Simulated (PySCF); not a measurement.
Isomers of C4H6F2OSi, one GFN2-xTB conformer each. Single-point energies are computed at PBE0/pcSseg-1 (PySCF, gas phase, no added dispersion term), electronic only.

| SMILES | GFN2-xTB relative energy (kcal/mol) |
| --- | --- |
| C#C[SiH2]OCC(F)F | 36.8 |
| O=C/C([SiH3])=C\C(F)F | 53.5 |
| C=CC(=O)[Si@H](F)CF | 28.7 |
| O=C/C=C(/F)[SiH2]CF | 56.5 |
| FC(F)=C1CCO[SiH2]1 | 0.0 |

Conformers: `[CH:1]#[C:2][SiH2:3][O:4][CH2:5][CH:6]([F:7])[F:8]` with C2–Si3–O4–C5 -59°, Si3–O4–C5–C6 -176°, O4–C5–C6–F7 80°; `[O:1]=[CH:2]/[C:3]([SiH3:4])=[CH:5]\[CH:6]([F:7])[F:8]` with O1–C2–C3–Si4 0°, C3–C5–C6–F7 -59°; `[CH2:1]=[CH:2][C:3](=[O:4])[Si@H:5]([F:6])[CH2:7][F:8]` with C1–C2–C3–O4 -2°, C2–C3–Si5–F6 -32°, C3–Si5–C7–F8 -164°; `[O:1]=[CH:2]/[CH:3]=[C:4](/[F:5])[SiH2:6][CH2:7][F:8]` with O1–C2–C3–C4 0°, C3–C4–Si6–C7 72°, C4–Si6–C7–F8 54°; `[F:1][C:2]([F:3])=[C:4]1[CH2:5][CH2:6][O:7][SiH2:8]1` with C2–C4–C5–C6 -158°, C4–C5–C6–O7 -30°, C5–C6–O7–Si8 26°, C6–O7–Si8–C4 -11°.

Task: What does PBE0/pcSseg-1 give for the same structures?

Result: 
```tsv
SMILES	PBE0/pcSseg-1 E (Eh)	PBE0/pcSseg-1 (kcal/mol)	GFN2-xTB (kcal/mol)	point group
C=CC(=O)[Si@H](F)CF	-719.81834	0.0	28.7	C1
FC(F)=C1CCO[SiH2]1	-719.81406	2.7	0.0	C1
C#C[SiH2]OCC(F)F	-719.76874	31.1	36.8	C1
O=C/C([SiH3])=C\C(F)F	-719.76550	33.2	53.5	Cs
O=C/C=C(/F)[SiH2]CF	-719.75785	38.0	56.5	C1
```

GFN2-xTB puts FC(F)=C1CCO[SiH2]1 lowest instead; measured from each level's own lowest isomer, the values differ by up to 28.7 kcal/mol (C=CC(=O)[Si@H](F)CF: 28.7 against 0.0). As drawn, the lowest has an Si–F bond, which the highest lacks. Neighbours under 2.5 kcal/mol apart (C#C[SiH2]OCC(F)F and O=C/C([SiH3])=C\C(F)F) can change places with a better method, another conformer or zero-point energy.

Task: Which frontier levels, dipoles and rotational constants go with these structures?

Result: 
```tsv
SMILES	HOMO (eV, PBE0/pcSseg-1)	LUMO (eV)	dipole (D)	A, B, C (MHz)
C=CC(=O)[Si@H](F)CF	-7.32	-2.56	2.44	3422, 897.9, 744.6
FC(F)=C1CCO[SiH2]1	-7.48	-0.03	1.05	3183, 1205, 900.3
C#C[SiH2]OCC(F)F	-8.54	-0.71	2.57	3678, 715.7, 616.0
O=C/C([SiH3])=C\C(F)F	-7.89	-2.58	3.47	2916, 985.0, 855.2
O=C/C=C(/F)[SiH2]CF	-8.05	-2.47	2.52	1962, 1439, 1075
```

Timing: 5 timed runs behind this (PBE0/pcSseg-1 NMR shielding; inputs of 14 atoms) took 41 to 90 s of wall time each (median 45 s), on one thread of Arm Neoverse N1 or Intel Xeon at 2.5 GHz. The hosts were shared with other jobs.
